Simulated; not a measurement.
The numbers below are computed, except where a source is named.
Fr50+, configuration [Kr] 4d1.

Level of theory: scalar-relativistic Kohn-Sham, PBEsol, spin-polarised, spherical densities, finite nucleus; open shells are filled with parallel spins first (spin-orbit coupling, left out, can overturn this in heavy ions); Fermi nuclear charge, rms radius 5.6951 fm (a radial shooting solver on a logarithmic mesh with Libxc functionals).

Energy parts (eV):
| part | energy |
|---|---|
| total | -610334.79 |
| kinetic | 709217.90 |
| electron-nucleus | -1429751.05 |
| Hartree | 118806.93 |
| exchange-correlation | -8608.58 |

Orbitals (lengths in bohr, moments of r in powers of bohr; <r^-3> diverges for s and p1/2; r(90%) holds 90 % of the orbital's charge):
| orbital | occ. | eigenvalue (eV) | <r^-3> | r(90%) |
|---|---|---|---|---|
| 1s up | 1 | -103886.8 | - | 0.0273 |
| 1s down | 1 | -103886.8 | - | 0.0273 |
| 2s up | 1 | -21137.17 | - | 0.0969 |
| 2s down | 1 | -21135.69 | - | 0.0969 |
| 2p up | 3 | -18282.84 | 37630 | 0.0933 |
| 2p down | 3 | -18281.58 | 37630 | 0.0933 |
| 3s up | 1 | -7081.574 | - | 0.232 |
| 3s down | 1 | -7080.704 | - | 0.232 |
| 3p up | 3 | -6271.205 | 9232 | 0.240 |
| 3p down | 3 | -6270.241 | 9234 | 0.240 |
| 3d up | 5 | -5530.138 | 1080 | 0.224 |
| 3d down | 5 | -5528.817 | 1080 | 0.224 |
| 4s up | 1 | -3313.929 | - | 0.450 |
| 4s down | 1 | -3309.869 | - | 0.450 |
| 4p up | 3 | -3014.025 | 3093 | 0.472 |
| 4p down | 3 | -3010.025 | 3091 | 0.472 |
| 4d up | 1 | -2720.136 | 356.2 | 0.476 |
| 4d down | 0 | -2716.134 | 356.2 | 0.476 |

The highest occupied level is 4d up at -2720.1 eV. The electron density at the nucleus is 4.457e+06 e/bohr^3 (large components only). Spin moment in Bohr magnetons: 1. Summed over all electrons, <r^2> = 1.611 bohr^2, which gives a Langevin (diamagnetic) susceptibility term of -1.28 x 10^-6 cm^3/mol.

Time and hardware: the run behind this took 0.19 s on one thread (processor not recorded).
